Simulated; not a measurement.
The numbers below are computed, except where a source is named.
Species: neutral roentgenium. Configuration: [Hg] 5f14 6p5.75 6d10 7s1.25 (fractional occupations, a model configuration). Level of theory: scalar-relativistic Kohn-Sham, PBE, spin-unpolarised, spherical densities, point nucleus (a radial shooting solver on a logarithmic mesh with Libxc functionals).

Local quantities along the radius. ELF = 1/(1 + alpha^2) is the electron localisation function; alpha = (tau - tau_W)/tau_unif compares the Pauli kinetic energy density with that of the uniform gas; -r V(r) is the screened charge that the Kohn-Sham potential presents (atomic units); r v_xc is r times the local exchange-correlation potential (hartree bohr); 4 pi r^2 rho is in e/bohr. tau is taken from the large components.

| r (bohr) | ELF | alpha | -r V(r) | r v_xc | 4 pi r^2 rho |
|---|---|---|---|---|---|
| 0.000616 | 1.000 | 0.01166 | 110.5 | -0.1805 | 41.91 |
| 0.0007172 | 1.000 | 0.01306 | 110.4 | -0.1907 | 48.88 |
| 0.0008416 | 1.000 | 0.01484 | 110.3 | -0.2028 | 57.25 |
| 0.0009797 | 1.000 | 0.01690 | 110.2 | -0.2159 | 66.20 |
| 0.00115 | 1.000 | 0.01956 | 110.0 | -0.2315 | 76.68 |
| 0.001338 | 0.999 | 0.02274 | 109.8 | -0.2479 | 87.62 |
| 0.001571 | 0.999 | 0.02702 | 109.6 | -0.2671 | 100.0 |
| 0.001829 | 0.999 | 0.03229 | 109.4 | -0.2868 | 112.4 |
| 0.002146 | 0.998 | 0.03967 | 109.1 | -0.3091 | 125.8 |
| 0.002498 | 0.998 | 0.04917 | 108.8 | -0.3313 | 138.4 |
| 0.002932 | 0.996 | 0.06310 | 108.4 | -0.3556 | 150.7 |
| 0.003413 | 0.993 | 0.08197 | 108.0 | -0.3789 | 161.0 |
| 0.004005 | 0.988 | 0.1111 | 107.5 | -0.4029 | 169.3 |
| 0.004662 | 0.977 | 0.1527 | 106.9 | -0.4247 | 174.1 |
| 0.005471 | 0.954 | 0.2203 | 106.2 | -0.4457 | 175.2 |
| 0.00637 | 0.907 | 0.3203 | 105.5 | -0.4630 | 172.5 |
| 0.007475 | 0.811 | 0.4834 | 104.7 | -0.4783 | 166.1 |
| 0.008702 | 0.664 | 0.7115 | 103.8 | -0.4902 | 158.1 |
| 0.01021 | 0.490 | 1.021 | 102.7 | -0.5007 | 150.0 |
| 0.01189 | 0.371 | 1.301 | 101.5 | -0.5106 | 145.7 |
| 0.01384 | 0.331 | 1.421 | 100.2 | -0.5283 | 147.5 |
| 0.01624 | 0.375 | 1.290 | 98.63 | -0.5709 | 158.2 |
| 0.01891 | 0.488 | 1.025 | 96.99 | -0.6371 | 176.4 |
| 0.02219 | 0.629 | 0.7679 | 95.06 | -0.7177 | 200.2 |
| 0.02583 | 0.724 | 0.6179 | 93.02 | -0.7884 | 220.7 |
| 0.03031 | 0.756 | 0.5675 | 90.63 | -0.8457 | 231.9 |
| 0.03529 | 0.717 | 0.6284 | 88.12 | -0.8777 | 228.0 |
| 0.04141 | 0.588 | 0.8378 | 85.23 | -0.8869 | 210.6 |
| 0.04821 | 0.426 | 1.161 | 82.22 | -0.8822 | 191.5 |
| 0.05657 | 0.347 | 1.371 | 78.79 | -0.8969 | 183.2 |
| 0.06586 | 0.417 | 1.183 | 75.31 | -0.9799 | 193.8 |
| 0.07729 | 0.582 | 0.8480 | 71.42 | -1.114 | 217.0 |
| 0.08998 | 0.686 | 0.6769 | 67.47 | -1.213 | 230.9 |
| 0.1056 | 0.667 | 0.7062 | 63.09 | -1.249 | 219.4 |
| 0.1229 | 0.514 | 0.9721 | 58.74 | -1.220 | 188.2 |
| 0.1442 | 0.349 | 1.367 | 54.01 | -1.177 | 160.2 |
| 0.1679 | 0.388 | 1.257 | 49.48 | -1.253 | 158.9 |
| 0.1971 | 0.586 | 0.8400 | 44.71 | -1.426 | 174.9 |
| 0.2294 | 0.699 | 0.6570 | 40.21 | -1.529 | 176.9 |
| 0.2692 | 0.656 | 0.7238 | 35.60 | -1.502 | 147.3 |
| 0.3134 | 0.454 | 1.097 | 31.38 | -1.372 | 105.1 |
| 0.3649 | 0.292 | 1.555 | 27.32 | -1.249 | 77.11 |
| 0.4282 | 0.413 | 1.193 | 23.37 | -1.349 | 71.76 |
| 0.4985 | 0.612 | 0.7963 | 19.80 | -1.489 | 74.26 |
| 0.585 | 0.643 | 0.7446 | 16.27 | -1.536 | 68.34 |
| 0.681 | 0.559 | 0.8877 | 13.26 | -1.482 | 54.37 |
| 0.7991 | 0.457 | 1.089 | 10.52 | -1.390 | 39.33 |
| 0.9303 | 0.437 | 1.135 | 8.339 | -1.330 | 29.21 |
| 1.092 | 0.492 | 1.017 | 6.437 | -1.302 | 22.17 |
| 1.271 | 0.539 | 0.9256 | 4.950 | -1.272 | 17.04 |
| 1.492 | 0.537 | 0.9292 | 3.688 | -1.220 | 12.44 |
| 1.736 | 0.502 | 0.9961 | 2.759 | -1.155 | 8.815 |
| 2.038 | 0.455 | 1.093 | 2.029 | -1.075 | 5.843 |
| 2.372 | 0.404 | 1.215 | 1.526 | -0.9870 | 3.732 |
| 2.784 | 0.330 | 1.426 | 1.141 | -0.8720 | 2.142 |
| 3.241 | 0.236 | 1.798 | 0.8671 | -0.7422 | 1.140 |
| 3.803 | 0.133 | 2.552 | 0.6602 | -0.6112 | 0.5157 |
| 4.427 | 0.059 | 3.986 | 0.5398 | -0.5223 | 0.2111 |
| 5.195 | 0.018 | 7.302 | 0.4481 | -0.4432 | 0.06944 |
| 6.048 | 0.004 | 15.11 | 0.3460 | -0.3448 | 0.01982 |
| 7.098 | 0.001 | 39.10 | 0.2295 | -0.2293 | 0.004139 |
| 8.263 | 0.000 | 117.4 | 0.1373 | -0.1372 | 0.0007170 |

On this mesh the ELF has minima near r = 0.014, 0.057, 0.14, 0.36, 0.93 bohr, which separate the shells, and maxima near 0.030 (0.76), 0.090 (0.69), 0.23 (0.70), 0.58 (0.64), 1.3 (0.54).

The calculation behind this took 0.3 s (wall time) on one thread (processor not recorded).
